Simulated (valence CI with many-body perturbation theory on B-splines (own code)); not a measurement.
**Level structure of Th⁴⁰⁺**

Method: relativistic CI+MBPT: four valence electrons over a frozen Dirac-Fock core [Kr] 4d10, a basis of 8 s, 8 p, 9 d, 9 f, 6 g, 3 h, 2 i functions for each j, with the one-electron correlation potential Σ1, the two-electron term Σ2, the three-electron term Σ3, Breit, model QED; selected CI, second order for the rest (own B-spline code, finite nucleus).

No measured spectrum was set against this ion. As an estimate, large intervals hold to a few tenths of a per cent, small ones and those within an open d or f shell to about a per cent. Core correlation moves these levels by up to 7900 cm⁻¹, and in measured spectra 5 to 20 % of such shifts remained as error; rates that hang on mixing are uncertain with them. Only levels of the ground parity were solved; by the run's estimate the other parity begins above the list, which can be wrong where configurations are misplaced.

Levels 1 to 45 of 66, with energies above the lowest level, (4f5/2^4) J=4. "Leading %" is the weight of the configuration and term that name the level; weights of strongly mixed levels are sums over their largest components and can fall short. In the jj column 3d3/2^4 stands for four electrons in 3d with j = 3/2. Lifetimes count E1, E2, E3, M1 and M2 decay at the calculated energies, and are blank where another channel may lead or the interval is too uncertain; long ones can be off by a factor of two.

| No. | Configuration | Term | J | E (cm⁻¹) | Leading % | Lifetime | g | Leading jj |
| --- | --- | --- | --- | --- | --- | --- | --- | --- |
| 1 | 4f4 | 5I | 4 | 0.0 | 51 |  | 0.731 | 4f5/2^4 (88 %) |
| 2 | 4f4 | 3F | 2 | 44458 | 35 | 29.6 s | 0.868 | 4f5/2^4 (96 %) |
| 3 | 4f4 | 5I | 5 | 73378 | 76 | 60.6 μs | 0.930 | 4f5/2^3 4f7/2 (92 %) |
| 4 | 4f4 | 5I | 4 | 102370 | 29 | 62.6 μs | 0.969 | 4f5/2^3 4f7/2 (86 %) |
| 5 | 4f4 | 5I | 6 | 106640 | 47 | 808 μs | 0.988 | 4f5/2^3 4f7/2 (80 %) |
| 6 | 4f4 | 5F | 1 | 109010 | 65 | 156 μs | 0.219 | 4f5/2^3 4f7/2 (97 %) |
| 7 | 4f4 | 3K | 7 | 117690 | 37 | 34.7 ms | 1.006 | 4f5/2^3 4f7/2 (88 %) |
| 8 | 4f4 | 3G | 3 | 120970 | 40 | 156 μs | 0.995 | 4f5/2^3 4f7/2 (97 %) |
| 9 | 4f4 | 5G | 2 | 123860 | 43 | 143 μs | 0.744 | 4f5/2^3 4f7/2 (96 %) |
| 10 | 4f4 | 3M | 8 | 124660 | 27 | 265 ms | 1.019 | 4f5/2^3 4f7/2 (93 %) |
| 11 | 4f4 | 5G | 3 | 128730 | 44 | 56.7 μs | 1.034 | 4f5/2^3 4f7/2 (97 %) |
| 12 | 4f4 | 3P | 0 | 129640 | 54 | 216 ms |  | 4f5/2^4 (93 %) |
| 13 | 4f4 | 3P | 2 | 135400 | 30 | 317 μs | 1.389 | 4f5/2^3 4f7/2 (90 %) |
| 14 | 4f4 | 3G | 5 | 151690 | 27 | 251 μs | 1.086 | 4f5/2^3 4f7/2 (86 %) |
| 15 | 4f4 | 5F | 4 | 173320 | 32 | 215 μs | 1.171 | 4f5/2^3 4f7/2 (71 %) |
| 16 | 4f4 | 5I | 6 | 174990 | 45 | 28.8 μs | 0.974 | 4f5/2^2 4f7/2^2 (85 %) |
| 17 | 4f4 | 5I | 7 | 190580 | 53 | 53.0 μs | 1.042 | 4f5/2^2 4f7/2^2 (81 %) |
| 18 | 4f4 | 5D | 1 | 194880 | 69 | 101 μs | 1.492 | 4f5/2^3 4f7/2 (94 %) |
| 19 | 4f4 | 5G | 4 | 200470 | 27 | 133 μs | 1.122 | 4f5/2^3 4f7/2 (69 %) |
| 20 | 4f4 | 3M | 8 | 201020 | 40 | 66.0 μs | 1.069 | 4f5/2^2 4f7/2^2 (85 %) |
| 21 | 4f4 | 3H | 4 | 208450 | 31 | 25.0 μs | 1.003 | 4f5/2^2 4f7/2^2 (90 %) |
| 22 | 4f4 | 5F | 2 | 211830 | 35 | 43.2 μs | 1.178 | 4f5/2^2 4f7/2^2 (81 %) |
| 23 | 4f4 | 5G | 5 | 212150 | 36 | 70.0 μs | 1.154 | 4f5/2^2 4f7/2^2 (58 %) |
| 24 | 4f4 | 3H | 6 | 213100 | 35 | 438 μs | 1.106 | 4f5/2^3 4f7/2 (77 %) |
| 25 | 4f4 | 3G | 3 | 215170 | 40 | 37.6 μs | 0.962 | 4f5/2^2 4f7/2^2 (92 %) |
| 26 | 4f4 | 5F | 5 | 216820 | 30 | 55.6 μs | 1.095 | 4f5/2^2 4f7/2^2 (70 %) |
| 27 | 4f4 | 3F | 2 | 217390 | 26 | 45.3 μs | 1.138 | 4f5/2^2 4f7/2^2 (80 %) |
| 28 | 4f4 | 5D | 3 | 221600 | 31 | 144 μs | 1.204 | 4f5/2^2 4f7/2^2 (55 %) |
| 29 | 4f4 | 3P | 1 | 223970 | 63 | 47.5 μs | 1.021 | 4f5/2^2 4f7/2^2 (96 %) |
| 30 | 4f4 | 3M | 9 | 231300 | 70 | 74.2 μs | 1.035 | 4f5/2^2 4f7/2^2 (100 %) |
| 31 | 4f4 | 3L | 8 | 232680 | 64 | 133 μs | 1.009 | 4f5/2^2 4f7/2^2 (96 %) |
| 32 | 4f4 | 5D | 2 | 235980 | 34 | 51.6 μs | 1.223 | 4f5/2^2 4f7/2^2 (63 %) |
| 33 | 4f4 | 3F | 4 | 236590 | 48 | 58.0 μs | 1.181 | 4f5/2^2 4f7/2^2 (90 %) |
| 34 | 4f4 | 3P | 0 | 238530 | 92 | 145 μs |  | 4f5/2^2 4f7/2^2 (97 %) |
| 35 | 4f4 | 3H | 5 | 239380 | 48 | 69.2 μs | 1.059 | 4f5/2^2 4f7/2^2 (82 %) |
| 36 | 4f4 | 3F | 2 | 243750 | 39 | 33.8 μs | 0.805 | 4f5/2^2 4f7/2^2 (90 %) |
| 37 | 4f4 | 3I | 6 | 244110 | 57 | 91.6 μs | 1.044 | 4f5/2^2 4f7/2^2 (94 %) |
| 38 | 4f4 | 3I | 7 | 253620 | 47 | 93.0 μs | 1.054 | 4f5/2^2 4f7/2^2 (92 %) |
| 39 | 4f4 | 3F | 3 | 258480 | 37 | 103 μs | 1.119 | 4f5/2^2 4f7/2^2 (70 %) |
| 40 | 4f4 | 3H | 6 | 260620 | 42 | 80.1 μs | 1.058 | 4f5/2^2 4f7/2^2 (73 %) |
| 41 | 4f4 | 3M | 10 | 266840 | 58 | 2.25 ms | 1.052 | 4f5/2^2 4f7/2^2 (91 %) |
| 42 | 4f4 | 3H | 4 | 267010 | 32 | 40.2 μs | 0.995 | 4f5/2^2 4f7/2^2 (59 %) |
| 43 | 4f4 | 3H | 4 | 274320 | 40 | 61.2 μs | 1.088 | 4f5/2^2 4f7/2^2 (92 %) |
| 44 | 4f4 | 3K | 6 | 276460 | 40 | 78.6 μs | 1.082 | 4f5/2^2 4f7/2^2 (80 %) |
| 45 | 4f4 | 3K | 7 | 282810 | 57 | 20.8 μs | 1.035 | 4f5/2 4f7/2^3 (88 %) |

Where two levels of one J and parity lie close, their mixing, g and order are uncertain.

The ionisation energy to 4f3 4I°_9/2 of the next ion comes out as 1822.1 eV (NIST: 1830 ± 90 eV (theoretical)). All 66 levels together are meant to be complete up to 338750 cm⁻¹.

Timing: the calculation behind this took 3.5 min of wall time on one thread of Intel Xeon 6975P-C (Granite Rapids). The host was shared, so the time is rough.
